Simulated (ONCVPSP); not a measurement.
## La (Z = 57): ONCV pseudisation with PBE, scalar-relativistic reference atom.

The input file (ONCVPSP 4.0.1):

```
# ATOM AND REFERENCE CONFIGURATION
# atsym  z   nc   nv     iexc    psfile
  La 57.00   11    3        4      upf
#
#   n    l    f
    1    0    2.00
    2    0    2.00
    2    1    6.00
    3    0    2.00
    3    1    6.00
    3    2   10.00
    4    0    2.00
    4    1    6.00
    4    2   10.00
    5    0    2.00
    5    1    6.00
    5    2    1.00
    6    0    1.75
    6    1    0.25
#
# PSEUDOPOTENTIAL AND OPTIMIZATION
# lmax
    3
#
#   l,   rc,      ep,       ncon, nbas, qcut
    0    3.45    0.00    4    7    1.50
    1    4.00    0.00    4    7    2.30
    2    3.55    0.00    4    8    4.60
    3    3.35    0.33    4    8    3.80
#
# LOCAL POTENTIAL
# lloc, lpopt,  rc(5),   dvloc0
    4    5    2.65    0.00
#
# VANDERBILT-KLEINMAN-BYLANDER PROJECTORs
# l, nproj, debl
    0    2    2.50
    1    1    0.90
    2    2    1.50
    3    1    2.40
#
# MODEL CORE CHARGE
# icmod, fcfact, rcfact
    3    3.50    1.70
#
# LOG DERIVATIVE ANALYSIS
# epsh1, epsh2, depsh
   -2.00    5.00    0.02
#
# OUTPUT GRID
# rlmax, drl
    6.00    0.01
#
# TEST CONFIGURATIONS
# ncnf
    4
# nvcnf
#   n    l    f
    3
    5    2    1.00
    6    0    2.00
    6    1    0.00
#
    3
    5    2    1.00
    6    0    1.00
    6    1    0.00
#
    3
    5    2    1.00
    6    0    0.00
    6    1    0.00
#
    3
    5    2    2.00
    6    0    1.00
    6    1    0.00
#
```

Command:

```bash
oncvpsp.x < La.dat > La.out
```

Resulting log (shortened: citation, most of the input echo, consistency checks and plot data are left out):

```
ONCVPSP  (Optimized Norm-Conservinng Vanderbilt PSeudopotential)
scalar-relativistic version 4.0.1

#   n    l    f        energy (Ha)
    1    0    2.00    -1.4241418E+03
    2    0    2.00    -2.2671733E+02
    2    1    6.00    -2.0319057E+02
    3    0    2.00    -4.8500601E+01
    3    1    6.00    -4.0989020E+01
    3    2   10.00    -3.0200448E+01
    4    0    2.00    -9.8027768E+00
    4    1    6.00    -7.3603863E+00
    4    2   10.00    -3.8269298E+00
    5    0    2.00    -1.4409365E+00
    5    1    6.00    -8.3354803E-01
    5    2    1.00    -1.2190449E-01
    6    0    1.75    -1.4112133E-01
    6    1    0.25    -5.4677296E-02

Reference configufation results
  iterations    25
  all-electron total energy (Ha)   -8.49326380D+03

Begin loop to  construct optimized pseudo wave functions
and semi-local pseudopoentials for all angular momenta

   Wellstate for l =  0  n =  9
     eigenvalue =   2.3589
     asymptotic potential =   2.8589
     half-point radius =  5.8881

Calculating optimized projector #   1

 for l=   0

    Fraction of norm inside rc  0.274241
    Optimizing pswf for qcut=   1.50 a_B^-1,  ecut=   1.13 Ha
    Residual kinetic energy error=  2.71D-03 Ha

    Energy error per electron        Cutoff
         Ha          eV             Ha
         0.01000     0.27211        0.70
         0.00100     0.02721        1.74
         0.00010     0.00272        5.30
         0.00001     0.00027        7.85

Calculating optimized projector #   2

 for l=   0

    Fraction of norm inside rc  0.197600
    Optimizing pswf for qcut=   1.50 a_B^-1,  ecut=   1.13 Ha
    Residual kinetic energy error=  6.81D-01 Ha

    Energy error per electron        Cutoff
         Ha          eV             Ha
         0.01000     0.27211        5.90
         0.00100     0.02721       11.42
         0.00010     0.00272       13.50
         0.00001     0.00027       15.19

Calculating optimized projector #   1

 for l=   1

    Fraction of norm inside rc  0.172470
    Optimizing pswf for qcut=   2.30 a_B^-1,  ecut=   2.65 Ha
    Residual kinetic energy error=  6.15D-05 Ha

    Energy error per electron        Cutoff
         Ha          eV             Ha
         0.01000     0.27211        0.26
         0.00100     0.02721        0.80
         0.00010     0.00272        1.99
         0.00001     0.00027        8.22

   Wellstate for l =  2  n =  8
     eigenvalue =   1.3781
     asymptotic potential =   1.8781
     half-point radius =  7.0668

Calculating optimized projector #   1

 for l=   2

    Fraction of norm inside rc  0.732401
    Optimizing pswf for qcut=   4.61 a_B^-1,  ecut=  10.60 Ha
    Residual kinetic energy error=  1.14D-08 Ha

    Energy error per electron        Cutoff
         Ha          eV             Ha
         0.01000     0.27211        4.12
         0.00100     0.02721        5.71
         0.00010     0.00272        7.01
         0.00001     0.00027        8.20

Calculating optimized projector #   2

 for l=   2

    Fraction of norm inside rc  0.224065
    Optimizing pswf for qcut=   4.61 a_B^-1,  ecut=  10.60 Ha
    Residual kinetic energy error=  2.58D-07 Ha

    Energy error per electron        Cutoff
         Ha          eV             Ha
         0.01000     0.27211        5.16
         0.00100     0.02721        6.73
         0.00010     0.00272        8.11
         0.00001     0.00027        9.06

WARNING wellstate: localized bound state found for n= 4 l= 3
WARNING this state with energy -0.17010262
WARNING will be used for the first projector

Calculating optimized projector #   1

 for l=   3

    Fraction of norm inside rc  0.985856
    Optimizing pswf for qcut=   3.80 a_B^-1,  ecut=   7.23 Ha
    Residual kinetic energy error=  1.11D-02 Ha

    Energy error per electron        Cutoff
         Ha          eV             Ha
         0.01000     0.27211        7.68
         0.00100     0.02721       21.96
         0.00010     0.00272       27.56
         0.00001     0.00027       40.83

Construct Vanderbilt / Kleinmman-Bylander projectors

B matrix Hermiticity error, ll=   0
   1   2    6.5389E-05

  Orthonormal projector coefficients  4.0986E+00  6.7985E-01

B matrix Hermiticity error, ll=   2
   1   2    5.1322E-05

  Orthonormal projector coefficients  5.3682E-01 -1.9824E-02

Model core correction analysis
  based on d2Exc/dn_idn_j

d2excae - all-electron derivatives

   -1.783558D-02   -1.338496D-02   -7.322769D-03
   -1.338149D-02   -2.369593D-02   -1.936485D-02
   -7.315462D-03   -1.935565D-02   -2.502399D-02

d2excps - pseudofunction derivatives with no core correction

   -4.938461D-02   -1.948372D-02   -9.208362D-03
   -1.950498D-02   -2.483560D-02   -1.944916D-02
   -9.209840D-03   -1.944049D-02   -2.478727D-02

rms 2nd derivative error    1.094708E-02

rmatch, rhocmatch    2.9621    0.0817

Teter function model core charge with specified parameters

d2excps - pseudofunction derivatives with core correction

   -2.649092D-02   -1.226203D-02   -6.581786D-03
   -1.226223D-02   -1.786146D-02   -1.532600D-02
   -6.579528D-03   -1.532003D-02   -2.058403D-02

rms 2nd derivative error    4.280084E-03

Pseudoatom total energy   -1.318462

Diagnostic tests using Vanderbilt-Kleinman-Bylander pseudopotentials
  1 or more projectors used as specified by nproj input data

   l    rcore       rmatch      e in        delta e   norm test  slope test

   0   3.4605539   3.5656238  -0.1411213  -0.0000001   1.0000028   0.9999974
   0   3.4605539   3.5656238   2.3588787   0.0000251   1.0001018   1.0001018

   1   4.0187884   4.1408075  -0.0546773   0.0000001   1.0000014   1.0000000

   2   3.5656238   3.6738839  -0.1219045  -0.0000001   1.0000187   1.0000212
   2   3.5656238   3.6738839   1.3780955   0.0000044   1.0000649   1.0000649

   3   3.3585801   3.4605539  -0.1701026  -0.0000001   0.9999987   1.0000011

 Testing for bound ghosts
   n   l    E NL Schr. Eq   E Basis Diag.   E Cutoff

   1   0       -0.141121       -0.139834     15.53

       1                       -0.183531      9.40  WARNING - GHOST(-)
   2   1       -0.054677       -0.051564      9.40

   3   2       -0.121905       -0.121731     27.11

       3                       -0.169959     26.41  WARNING - GHOST(-)

 Testing for highly-localized positive-energy ghosts
       l    <radius>/rc     E Basis Diag.   E Cutoff

       0        0.636454        0.612049     15.53  WARNING - GHOST(+)

Test configuration 0

   n   l     f        eae           eps        diff
   1   0  2.0000-1424.14182466
   2   0  2.0000 -226.71732995
   2   1  6.0000 -203.19057001
   3   0  2.0000  -48.50060145
   3   1  6.0000  -40.98902010
   3   2 10.0000  -30.20044837
   4   0  2.0000   -9.80277681
   4   1  6.0000   -7.36038626
   4   2 10.0000   -3.82692977
   5   0  2.0000   -1.44093653
   5   1  6.0000   -0.83354803
   5   2  1.0000   -0.12190449   -0.12190458   -9.37D-08
   6   0  1.7500   -0.14112133   -0.14112141   -7.96D-08
   6   1  0.2500   -0.05467730   -0.05467719    1.08D-07

    Total energies and differences
      AE_ref= -8.49326380D+03  AE_tst= -8.49326380D+03  dif=  0.00D+00
      PS_ref= -1.31846221D+00  PS_tst= -1.31846221D+00  dif=  5.77D-15
      PSP excitation error= -5.77D-15

Test configuration 1

   n   l     f        eae           eps        diff
   1   0  2.0000-1424.13117956
   2   0  2.0000 -226.70673945
   2   1  6.0000 -203.17998646
   3   0  2.0000  -48.48997445
   3   1  6.0000  -40.97839441
   3   2 10.0000  -30.18982646
   4   0  2.0000   -9.79216496
   4   1  6.0000   -7.34978495
   4   2 10.0000   -3.81635258
   5   0  2.0000   -1.43043826
   5   1  6.0000   -0.82320022
   5   2  1.0000   -0.11356961   -0.11347187    9.77D-05
   6   0  2.0000   -0.13522399   -0.13510005    1.24D-04

    Total energies and differences
      AE_ref= -8.49326380D+03  AE_tst= -8.49328529D+03  dif= -2.15D-02
      PS_ref= -1.31846221D+00  PS_tst= -1.33990907D+00  dif= -2.14D-02
      PSP excitation error= -4.59D-05

Test configuration 2

psatom: WARNING lschvkbb convergence error n,l,iter=   2   1  28
ea(ii),et,emin,emax -1.240301E-01 -1.279500E-01 -1.279500E-01 -1.279500E-01
run_config: WARNING for fully non-local PS atom, stg. 1
 WARNING no output for configuration 3

Test configuration 3

psatom: WARNING lschvkbb convergence error n,l,iter=   2   1  15
ea(ii),et,emin,emax -1.195481E-01 -1.274000E-01 -1.274000E-01 -1.274000E-01
run_config: WARNING for fully non-local PS atom, stg. 1
 WARNING no output for configuration 4

Test configuration 4

   n   l     f        eae           eps        diff
   1   0  2.0000-1424.07184463
   2   0  2.0000 -226.64423886
   2   1  6.0000 -203.11765590
   3   0  2.0000  -48.42809402
   3   1  6.0000  -40.91651924
   3   2 10.0000  -30.12770566
   4   0  2.0000   -9.73096311
   4   1  6.0000   -7.28856385
   4   2 10.0000   -3.75492499
   5   0  2.0000   -1.37182894
   5   1  6.0000   -0.76919815
   5   2  2.0000   -0.07879746   -0.07875509    4.24D-05
   6   0  1.0000   -0.11493109   -0.11728733   -2.36D-03

    Total energies and differences
      AE_ref= -8.49326380D+03  AE_tst= -8.49325612D+03  dif=  7.67D-03
      PS_ref= -1.31846221D+00  PS_tst= -1.30937362D+00  dif=  9.09D-03
      PSP excitation error= -1.41D-03
```

Note: ghosts flagged at negative energy: p at -5.0 eV (a further GHOST(-) flag falls on a real empty level of the atom); GHOST(+) flagged for s at 16.7 eV. A true bound ghost makes a file unfit for plane-wave use.

The run took about 4.1 s on one core of a shared server CPU.
